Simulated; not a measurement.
Reactions of C₃H₁₀AlB (`CC[BH][AlH][CH3]`).

Program: an electronic-structure code. Geometries: PBE0-D4/def2-TZVP. ΔE: electronic, gas phase. CBS: MP2 limit from def2 TZ/QZ plus the TZ coupled-cluster correction, frozen cores. This one scheme is used for every species, atoms too. DFT in def2-TZVPP. No spin–orbit coupling; open shells (•) take unrestricted orbitals. Spin–orbit coupling would lower the free atoms: a little for Al, B, C. Bonds to Ge are less sure, by a few kJ/mol each and by 10 to 20 or more in all where they break to atoms, as the def2 sets lack core-valence functions. Scalar relativity is left out up to krypton. One conformer a species, not always the lowest. Close contacts that the SMILES don't draw, and that count in the energies: O···B 1.68 Å in `BCO`.

```tsv
reaction	MP2/CBS(def2) (kJ/mol)	ωB97X-V (kJ/mol)
`CC[BH][AlH][CH3]` + NH₃ → `[CH3][AlH][BH]N` + `CC`	-148	-150
`CC[BH][AlH][CH3]` + `BCO` → `BCBCC` + `[CH3][AlH][OH]`	-324	-301
`CC[BH][AlH][CH3]` → `[BH2][AlH][CH3]` + `C=C`	151	150
`CC[BH][AlH][CH3]` + `CO[SiH2]S` → `CO[SiH2][AlH][CH3]` + `CCBS`	-62	-65
`CC[BH][AlH][CH3]` + `F[CH2][GeH3]` → `[CH3][AlH][CH2]F` + `CC[BH][GeH3]`	-45	-41
`CC[BH][AlH][CH3]` → `CC[BH][AlH2]` + `[CH2]` (triplet)	487	477
`CC[BH][AlH][CH3]` + `O[SiH3]` → `CCBO[SiH3]` + `[CH3][AlH2]`	-184	-183
`CC[BH][AlH][CH3]` + `N[SiH3]` → `CCBN[SiH3]` + `[CH3][AlH2]`	-181	-175
`CC[BH][AlH][CH3]` + `CN[SiH3]` → `[CH3][AlH][CH3]` + `CCBN[SiH3]`	-270	-253
`CC[BH][AlH][CH3]` → Al• + B• + 3 C• + 10 H•	5367	5361
```

(1) Give the CCSD(T)/CBS values in the same order. (Best estimate.)

Largest T1 diagnostic: 0.018, for Al•.

Answers

(1) Computed: -147, -310, 139, -64, -42, 472, -179, -175, -259, 5339 kJ/mol.

Wall times of runs on species here (3 to 15 atoms): PBE0-D4/def2-TZVPP single point (24 runs), 0.46 to 6 s each on 2 to 4 threads; PBE0-D4/def2-TZVP vibrational analysis (19 runs), 1.9 s to 4.4 min each on 2 to 4 threads, plus one NVIDIA H100 GPU for one of the runs. They ran on various AMD EPYC, Arm Neoverse and Intel Xeon processors (where recorded). Some hosts and some GPUs were shared, so the times are rough. The program was a development build.
